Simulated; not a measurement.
Results of a calculation; reference values are marked as such.
Tl3.75+, configuration [Xe] 4f14 5d(up 4.75, down 4.5) (fractional occupations, a model configuration). Level of theory: scalar-relativistic Kohn-Sham, r2SCAN, spin-polarised, spherical densities, finite nucleus; meta-GGA in the generalised Kohn-Sham scheme; Fermi nuclear charge, rms radius 5.4759 fm (a radial shooting solver on a logarithmic mesh with Libxc functionals).

Unscreened Slater integrals over Kohn-Sham orbitals (eV). They are taken over the spin-up orbitals.

integral    value
F0(5d,5d)  18.868
F2(5d,5d)  9.9292
F4(5d,5d)  6.6429
F0(5d,5p)  21.046
F2(5d,5p)  10.673
G1(5d,5p)  13.010
G3(5d,5p)  8.1036
F0(5d,4f)  24.220
F2(5d,4f)  5.8776
F4(5d,4f)  2.7607
G1(5d,4f)  1.8184
G3(5d,4f)  1.7770
G5(5d,4f)  1.4411
F0(5p,5p)  24.386
F2(5p,5p)  13.177
F0(5p,4f)  30.071
F2(5p,4f)  9.2852
G2(5p,4f)  3.3326
G4(5p,4f)  2.8763
F0(4f,4f)  53.141
F2(4f,4f)  26.644
F4(4f,4f)  17.025
F6(4f,4f)  12.341

Derived for the open shells (J is the average intra-shell exchange parameter used in DFT+U). 5d: Racah B = F2/49 - 5 F4/441 = 0.1273 eV, C = 35 F4/441 = 0.5272 eV, C/B = 4.14, F4/F2 = 0.669, J = (F2 + F4)/14 = 1.184 eV.

The run behind this took 0.25 s on one thread (processor not recorded).
